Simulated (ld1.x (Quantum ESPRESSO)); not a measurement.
# Building the TM potential for Sr (Z = 38) (LDA (PZ), scalar-relativistic).

Input for ld1.x (Quantum ESPRESSO) 7.5:

```
&input
   title='Sr', zed=38., rel=1, dft='PZ', iswitch=3,
   config='[Kr] 4d0 5s2 5p0',
   nld=3, rlderiv=3.40, eminld=-5.0, emaxld=5.0, deld=0.02
 /
 &inputp
   pseudotype=2, tm=.true., lloc=-1, rcloc=1.35,
   nlcc=.false.,
   file_pseudopw='Sr.UPF', file_wfcaegen='ae.wfc', file_wfcncgen='nc.wfc', file_beta='beta', file_chi='chi'
 /
3
4S  1  0   2.00   0.00  1.35  1.35  0.0
4P  2  1   6.00   0.00  1.55  1.55  0.0
4D  3  2   0.00   0.00  3.15  3.15  0.0
 &test
   configts(1)='4s2 4p6 4d0 5s2 5p0'
 /
```

Command:

```bash
ld1.x < Sr.in > Sr.out
```

The program printed (shortened: banner, matrices, multipoles, cross overlaps and the repeated all-electron block are left out):

```
Program LD1 v.7.5
     --------------------------- All-electron run ----------------------------

     Sr
     scalar relativistic calculation

     atomic number is 38.00
     dft =PZ   lsd =0 sic =0 latt =0  beta=0.20 tr2=1.0E-14
     Exchange-correlation= PZ
                           (   1   1   0   0   0   0   0)
     mesh =1221 r(mesh) = 100.72700 a.u. xmin = -7.00 dx = 0.01250
     1 Ry =  13.60569312 eV, c = 137.03599908

     n l     nl                  e(Ry)          e(Ha)          e(eV)
     1 0     1S 1( 2.00)     -1169.5780      -584.7890    -15912.9200
     2 0     2S 1( 2.00)      -158.4010       -79.2005     -2155.1551
     2 1     2P 1( 6.00)      -140.8703       -70.4352     -1916.6387
     3 0     3S 1( 2.00)       -24.4531       -12.2266      -332.7019
     3 1     3P 1( 6.00)       -18.7969        -9.3984      -255.7447
     4 0     4S 1( 2.00)        -3.0069        -1.5034       -40.9107
     4 1     4P 1( 6.00)        -1.6798        -0.8399       -22.8544
     3 2     3D 1(10.00)        -9.4247        -4.7124      -128.2301
     4 2     4D 1( 0.00)        -0.1033        -0.0516        -1.4052
     5 0     5S 1( 2.00)        -0.2679        -0.1340        -3.6456
     5 1     5P 1( 0.00)        -0.0970        -0.0485        -1.3204

     final scf error:  7.5E-15 reached in  29 iterations

     Etot =   -6351.628563 Ry,   -3175.814281 Ha,  -86418.309059 eV

     Ekin =    6511.440608 Ry,    3255.720304 Ha,   88592.662697 eV
     Encl =  -15304.397763 Ry,   -7652.198882 Ha, -208226.939399 eV
     Eh   =    2643.716576 Ry,    1321.858288 Ha,   35969.596440 eV
     Exc  =    -202.387984 Ry,    -101.193992 Ha,   -2753.628797 eV

     normalization and overlap integrals

     s(1S/1S) =  1.000000  <r> =   0.0392  <r2> =    0.0021  r(max) =   0.0257
     s(2S/2S) =  1.000000  <r> =   0.1727  <r2> =    0.0352  r(max) =   0.1459
     s(2P/2P) =  1.000000  <r> =   0.1505  <r2> =    0.0277  r(max) =   0.1165
     s(3S/3S) =  1.000000  <r> =   0.4931  <r2> =    0.2792  r(max) =   0.4382
     s(3P/3P) =  1.000000  <r> =   0.4992  <r2> =    0.2911  r(max) =   0.4328
     s(4S/4S) =  1.000000  <r> =   1.3557  <r2> =    2.0925  r(max) =   1.1911
     s(4P/4P) =  1.000000  <r> =   1.5695  <r2> =    2.8460  r(max) =   1.3164
     s(3D/3D) =  1.000000  <r> =   0.4986  <r2> =    0.3033  r(max) =   0.3772
     s(4D/4D) =  1.000000  <r> =   3.4567  <r2> =   15.4589  r(max) =   2.1434
     s(5S/5S) =  1.000000  <r> =   4.2710  <r2> =   20.8157  r(max) =   3.6234
     s(5P/5P) =  1.000000  <r> =   5.8398  <r2> =   39.2658  r(max) =   4.8303

     ------------------------ End of All-electron run ------------------------

     --------------------- Generating NC pseudopotential ---------------------

      Generating local potential from pseudized AE potential:
      Matching radius rcloc =   1.3500

      Local pseudo, rcloc= 1.367 Estimated cut-off energy=    13.12 Ry

      Wfc   4S  rcut= 1.367  Using Troullier-Martins method

      Wfc   4P  rcut= 1.549  Using Troullier-Martins method

      Wfc   4D  rcut= 3.119  Using Troullier-Martins method

     ------------------- End of pseudopotential generation -------------------

     Computing logarithmic derivative in   3.38273
     Computing logarithmic derivative in   3.38273
     Computing the partial wave expansion
     R is outside the sphere for l=    0 j= 0.00
     R is outside the sphere for l=    1 j= 0.00
     R is outside the sphere for l=    2 j= 0.00

     ---------------------- Testing the pseudopotential ----------------------

     Sr
     scalar relativistic calculation

     atomic number is 38.00   valence charge is 10.00
     dft =PZ   lsd =0 sic =0 latt =0  beta=0.20 tr2=1.0E-14
     mesh =1221 r(mesh) = 100.72700 xmin = -7.00 dx = 0.01250

     n l     nl             e AE (Ry)        e PS (Ry)    De AE-PS (Ry)
     1 0     4S   1( 2.00)       -3.00688       -3.00691        0.00003
     2 1     4P   1( 6.00)       -1.67977       -1.67978        0.00001
     3 2     4D   1( 0.00)       -0.10328       -0.10328       -0.00000
     2 0     5S   1( 2.00)       -0.26795       -0.27714        0.00919  !
     3 1     5P   1( 0.00)       -0.09705       -0.09769        0.00064

     eps = 9.3E-15  iter = 16

     Etot =   -6351.628563 Ry,   -3175.814281 Ha,  -86418.309059 eV
     Etotps =   -61.746313 Ry,     -30.873156 Ha,    -840.101379 eV

     Ekin =      17.717057 Ry,       8.858528 Ha,     241.052838 eV
     Encl =    -129.965042 Ry,     -64.982521 Ha,   -1768.264473 eV
     Ehrt =      47.632658 Ry,      23.816329 Ha,     648.075334 eV
     Ecxc =      -8.220394 Ry,      -4.110197 Ha,    -111.844165 eV
     Epseu=      11.089408 Ry,       5.544704 Ha,     150.879087 eV

     ---------------------- End of pseudopotential test ----------------------
```

Generation and configuration tests took about 2 s on one core of a shared server CPU.
